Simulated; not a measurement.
Calculated with an electronic-structure code (gas phase, PBE0-D4/def2-TZVP geometries, no zero-point term in ΔE). CBS: MP2 limit from def2 TZ/QZ plus the TZ coupled-cluster correction, frozen cores. DFT in def2-TZVPP. Elements past krypton have def2 core potentials. For In outer-core shells are correlated without core-valence functions, which leaves a few kJ/mol of doubt a bond. Each species was taken in one conformer, which may not be the lowest.

Reaction (formal exchange of groups at the In–N bond): `[NH2][InH][NH2]` + `CCCCS` → `C[CH2][InH][NH2]` + `NCCS`

(1) Is it downhill or uphill in electronic energy at CCSD(T)/CBS, and by how much? (An estimate is asked.)

(2) What do these levels give: revPBE-D4, r2SCANh-D4, B2PLYP, PBE-QIDH, r2SCANh, MP2/def2-TZVPP? (Estimate.)

Largest T1 diagnostic among the species: 0.015.

Results:

(1) The calculation gave: Uphill: ΔE = +0.74 eV.

(2) The calculation gave: revPBE-D4 0.62, r2SCANh-D4 0.70, B2PLYP 0.72, PBE-QIDH 0.71, r2SCANh 0.70, MP2/def2-TZVPP 0.73 eV.

At CCSD(T), def2-SVP lies −0.07 eV from the extrapolated value and def2-TZVPP −0.03 eV. From BLYP to BHLYP (50 % exact exchange), in def2-TZVPP and without D4, ΔE moves by +0.06 eV. In def2-TZVPP, CCSD(T) changes the Hartree–Fock value by −0.09 eV (the triples alone add −0.01 eV) and MP2 changes it by −0.07 eV.

Wall-clock times of runs on species here (8 to 15 atoms): revPBE-D4/def2-TZVPP single point (4 runs), 1.1 to 3.1 s each; CCSD(T)/def2-TZVPP single point (4 runs), 46 s to 18 min each. They ran on 2 to 4 threads of various AMD EPYC, Arm Neoverse and Intel Xeon processors (where recorded). Some hosts were shared, and the program was a development build.
